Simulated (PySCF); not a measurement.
Vertical ionisation of several complexes

Computed with PySCF 2.14.0, TPSS, def2-SVP on the ligands and scalar-relativistic core potentials on the metal (def2; Stuttgart 1997 for actinides; CRENBL for Ra), no spin-orbit coupling, vacuum. One electron is taken off at the relaxed geometry; the lower of the one or two spin states computed is given. Charges are Mulliken's.

```
  compound    state  point group  M–first ligand (Å)  ionisation energy (eV)  −ε(HOMO) (eV)  state after  change of charge on M (e)  spin on M after (e)
  Ra(BH4)2  singlet          D3d               2.680                    9.39           6.83      doublet                       0.20                 0.01
Pb(CH3)2H2  singlet          C2v               2.267                    9.37           6.57      doublet                       0.14                 0.23
   Pb(CN)2  singlet          C2v               2.303                   10.38           7.61      doublet                       0.39                 0.21
      PbH4  singlet           Td               1.771                   11.01           7.87      doublet                       0.29                 0.23
      ThOS  singlet           Cs               1.878                    8.08           5.06      doublet                       0.59                 0.07
```

Question: What follows for compound Ra(MeCOO)2, state singlet, point group C2, M–first ligand (Å) 2.692?

Answer: ionisation energy (eV): 7.96, −ε(HOMO) (eV): 5.52, state after: doublet, change of charge on M (e): 0.20, spin on M after (e): 0.03.

One start shape was tried for each compound. Distances are means of the shortest metal–ligand contacts. Open shells may have lower solutions than those found. Not shown here to be minima: Ra(BH4)2, Pb(CH3)2H2, Pb(CN)2, PbH4, Ra(MeCOO)2, ThOS. Ligands: MeCOO acetate.

Timing: 18 timed runs behind this (inputs of 3 to 15 atoms) took 3.1 s to 2.3 min of wall time each (median 24 s), on 2 to 4 threads of various Arm Neoverse and Intel Xeon processors. The hosts were shared, so the times are rough.
